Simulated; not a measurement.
The numbers below are computed, except where a source is named.
Species: Rf4+. Configuration: [Rn] 5f12 7p2 (not the ground configuration).

Level of theory: scalar-relativistic Kohn-Sham, SCAN, spin-polarised, spherical densities, finite nucleus; open shells are filled with parallel spins first (spin-orbit coupling, left out, can overturn this in heavy ions); meta-GGA in the generalised Kohn-Sham scheme; Fermi nuclear charge, rms radius 5.95 fm (estimated from 0.836 A^(1/3) + 0.57 fm) (a radial shooting solver on a logarithmic mesh with Libxc functionals).

Energy parts (hartree):
total: -38461.0766
kinetic: 48110.1601
electron-nucleus: -99785.2669
Hartree: 13805.4353
exchange-correlation: -591.4051

Orbitals (lengths in bohr, moments of r in powers of bohr; r(max) is where P^2 peaks):
orbital,occ.,eigenvalue (hartree),r(max)
1s up,1,-5801.392,0.006350
1s down,1,-5801.391,0.006350
2s up,1,-1143.435,0.03944
2s down,1,-1143.433,0.03944
2p up,3,-901.2587,0.03520
2p down,3,-901.2566,0.03520
3s up,1,-302.0336,0.1128
3s down,1,-302.0212,0.1128
3p up,3,-236.4153,0.1189
3p down,3,-236.4006,0.1189
3d up,5,-189.9522,0.09810
3d down,5,-189.9381,0.09810
4s up,1,-84.34582,0.2502
4s down,1,-84.33502,0.2503
4p up,3,-62.98451,0.2736
4p down,3,-62.97550,0.2736
4d up,5,-45.19239,0.2761
4d down,5,-45.18107,0.2762
4f up,7,-27.72856,0.2352
4f down,7,-27.71055,0.2352
5s up,1,-21.76464,0.5054
5s down,1,-21.70793,0.5051
5p up,3,-14.84877,0.5698
5p down,3,-14.77857,0.5693
5d up,5,-8.59190,0.6299
5d down,5,-8.51871,0.6293
5f up,7,-2.83224,0.7305
5f down,5,-2.76890,0.7320
6s up,1,-4.89947,1.037
6s down,1,-4.86129,1.038
6p up,3,-3.17522,1.243
6p down,3,-3.14422,1.246
7p up,2,-1.17585,2.854

The highest occupied level is 7p up at -31.997 eV. The spin density at the nucleus is -23.87 e/bohr^3 (1s -1.15, 2s -3.77, 3s -15.59, 4s 22.61, 5s -76.02, 6s 50.04). The electron density at the nucleus is 1.95e+07 e/bohr^3 (large components only).

Empty levels of this run are not shown, since the potential may be unsettled where no density lies.

Timing: the calculation behind this took 1 s of wall time on one thread (processor not recorded).
